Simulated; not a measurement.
All-electron atom: Ag II in [Kr] 4d10.

Method: Dirac Kohn-Sham, LDA (Slater exchange, Perdew-Wang correlation), spin-unpolarised, spherical densities, point nucleus; computed with a radial shooting solver on a logarithmic mesh with Libxc functionals.

Energy parts (eV):
total: -144547.984
kinetic: 151235.131
electron-nucleus: -350310.686
Hartree: 58453.656
exchange-correlation: -3926.085

Orbitals (lengths in bohr, moments of r in powers of bohr; <r^-3> diverges for s and p1/2; r(max) is where P^2 peaks):
1s1/2: occ. 2; eigenvalue (eV) -25292.38; <r> 0.03114; <r^4> 4.465e-06; r(max) 0.02018
2s1/2: occ. 2; eigenvalue (eV) -3730.844; <r> 0.1347; <r^4> 0.0007928; r(max) 0.1142
2p1/2: occ. 2; eigenvalue (eV) -3469.711; <r> 0.1142; <r^4> 0.0005156; r(max) 0.08820
2p3/2: occ. 4; eigenvalue (eV) -3294.647; <r> 0.1192; <r^-3> 3492; <r^4> 0.0005943; r(max) 0.09246
3s1/2: occ. 2; eigenvalue (eV) -690.2182; <r> 0.3690; <r^4> 0.03730; r(max) 0.3332
3p1/2: occ. 2; eigenvalue (eV) -586.2138; <r> 0.3605; <r^4> 0.03688; r(max) 0.3194
3p3/2: occ. 4; eigenvalue (eV) -555.3167; <r> 0.3714; <r^-3> 626.4; <r^4> 0.04133; r(max) 0.3294
3d3/2: occ. 4; eigenvalue (eV) -370.4588; <r> 0.3440; <r^-3> 96.32; <r^4> 0.03740; r(max) 0.2718
3d5/2: occ. 6; eigenvalue (eV) -364.2302; <r> 0.3475; <r^-3> 90.66; <r^4> 0.03878; r(max) 0.2747
4s1/2: occ. 2; eigenvalue (eV) -103.3079; <r> 0.9118; <r^4> 1.348; r(max) 0.8218
4p1/2: occ. 2; eigenvalue (eV) -70.5063; <r> 0.9791; <r^4> 1.930; r(max) 0.8587
4p3/2: occ. 4; eigenvalue (eV) -65.3571; <r> 1.012; <r^-3> 104.2; <r^4> 2.209; r(max) 0.8842
4d3/2: occ. 4; eigenvalue (eV) -16.2650; <r> 1.376; <r^-3> 9.133; <r^4> 11.27; r(max) 1.030
4d5/2: occ. 6; eigenvalue (eV) -15.6935; <r> 1.399; <r^-3> 8.443; <r^4> 12.12; r(max) 1.042

The highest occupied level is 4d5/2 at -15.693 eV. For comparison, the ionisation energy in NIST's Atomic Spectra Database is 21.484 eV (measured). In exact Kohn-Sham theory the highest level is minus the ionisation energy, but local and semilocal functionals leave it too shallow, through self-interaction and a potential that decays too fast; potentials with the right tail come closer. Summed over all electrons, <r^2> = 35.29 bohr^2, which gives a Langevin (diamagnetic) susceptibility term of -27.9 x 10^-6 cm^3/mol. The density falls to 0.001 e/bohr^3 at r = 3.59 bohr.

Timing: the run behind this took 0.17 s (wall time) on one thread (processor not recorded).
